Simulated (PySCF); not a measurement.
Correlation energy of As (arsenic, neutral)

[Ar] 3d10 4s2 4p2 5s1, high-spin 4P determinant (an excited configuration). Computed with PySCF 2.14 in aug-cc-pwCVTZ-PP with ECP10MDF (8s7p6d4f1g, 96 functions), with scalar relativity through the core potential. Frozen: 3s2 3p6 3d10; 5 electrons correlated.

```csv
level,correlation energy (mhartree)
CCSD,-80.95
(T),-2.68
CCSD(T),-83.63
```

Diagnostics: T1 = 0.014, D1 = 0.0408, largest double amplitude 0.085.

The outer electron is Rydberg-like, and this basis confines it to a smaller radius and binds it less than a complete one would.

Cost of the coupled-cluster step: about 21 core-seconds, for 5 correlated electrons.
